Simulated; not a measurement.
Ac48+, 41 electrons, occupied as [Ar] 3d10 4s2 4p5.75 4d5 5p0.25 (fractional occupations, a model configuration). All-electron calculation, scalar-relativistic Kohn-Sham, B86b exchange with PBE correlation, spin-polarised, spherical densities, point nucleus; open shells are filled with parallel spins first (spin-orbit coupling, left out, can overturn this in heavy ions). Program: a radial shooting solver on a logarithmic mesh with Libxc functionals.

Radial electron density D(r) = 4 pi r^2 rho(r):

r (bohr),D(r) (e/bohr),spin D(r)
0.001384,28.66,-0.000583
0.001773,38.91,-0.000676
0.00229,52.25,-0.000640
0.002958,68.26,-0.000231
0.003821,86.11,0.00108
0.004936,103.9,0.00438
0.006377,118.6,0.0118
0.008237,126.6,0.0274
0.01064,125.9,0.0583
0.01363,118.6,0.114
0.01761,112.4,0.217
0.02275,118.8,0.407
0.02939,141.9,0.773
0.03796,167.3,1.53
0.04904,169.5,3.08
0.06335,145.6,5.66
0.08183,132.5,8.30
0.1049,150.1,8.01
0.1355,151.5,3.06
0.175,101.3,0.200
0.226,61.59,9.21
0.292,61.33,20.9
0.3771,44.10,17.3
0.4872,14.16,6.40
0.6293,2.190,1.41
0.8064,0.2693,0.245
1.042,0.01610,0.0160
1.346,0.0002134,0.000213

D(r) has 4 maxima, at r = 0.00914, 0.0438, 0.121, 0.290 bohr, and minima at 0.0182, 0.0793, 0.247 bohr, inside which lie 1.85, 10.90, 29.44 electrons.

Timing: the run behind this needed 0.28 s of wall time on one thread (processor not recorded).
